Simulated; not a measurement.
`N=C(F)[SiH3]` + H₂ → `N=C[SiH3]` + H–F at 500 K and 1 bar (hydrogenolysis of a C–F bond).

Gas-phase electronic energies from the program, PBE0-D4/def2-TZVP geometries. CCSD(T)/CBS adds triple-zeta CCSD(T) − MP2 to the extrapolated MP2 energy (def2 sets, frozen cores). This one scheme is used for every species. Each species was taken in one conformer, which may not be the lowest.

| species | CCSD(T)/CBS energy (Eh) | H − E (kJ/mol) | S (J/(mol·K)) |
| --- | --- | --- | --- |
| `N=C(F)[SiH3]` | -483.99849 | 163.2 | 355.5 |
| H₂ | -1.17544 | 41.0 | 145.5 |
| `N=C[SiH3]` | -384.79808 | 178.1 | 332.3 |
| H–F | -100.39570 | 39.4 | 188.7 |

H − E and S are ideal-gas, rigid-rotor, harmonic terms from PBE0-D4/def2-TZVP, for one conformer and one mirror image of each species. For small species the MP2-based limit differs from directly extrapolated CCSD(T) by up to some mEh (0.8 for H₂); such offsets cancel only in part. 1 Eh = 2625.50 kJ/mol, R = 8.31446 J/(mol·K).

Task: By hand: ΔE, ΔH, ΔS and ΔG.

Result: ΔE = (-384.79808) + (-100.39570) − (-483.99849) − (-1.17544) = -0.01985 Eh = -52.1 kJ/mol. Δ(H − E) = 178.1 + 39.4 − 163.2 − 41.0 = 13.3, so ΔH = -38.8 kJ/mol. ΔS = 332.3 + 188.7 − 355.5 − 145.5 = 20.0 J/(mol·K). ΔG = -38.8 − 500 × (20.0)/1000 = -48.8 kJ/mol.

Task: By hand: the equilibrium constant, and the temperature at which ΔG would vanish if ΔH and ΔS stayed fixed.

Result: log₁₀ K = −ΔG/(RT ln 10) = 5.1. ΔH and −TΔS have one sign here, so there is no such temperature.

ΔH outweighs TΔS. A doubt of 5 kJ/mol in ΔE shifts log₁₀ K by 0.5 here. Other conformers and mirror images would add mixing entropy, several J/(mol·K) or more a flexible species. These are equilibria of isolated gas molecules and say nothing of rates. Largest T1 diagnostic: 0.014 (customary marks: 0.02 for closed shells, 0.045 for open ones).

Wall-clock times of runs on species here (2 to 8 atoms): PBE0-D4/def2-TZVP relaxation (4 runs), 0.15 to 32 s each; PBE0-D4/def2-TZVP vibrational analysis (4 runs), 0.15 to 77 s each. They ran on 2 threads of Arm Neoverse V2 (where recorded). Some hosts were shared, and the program was a development build.
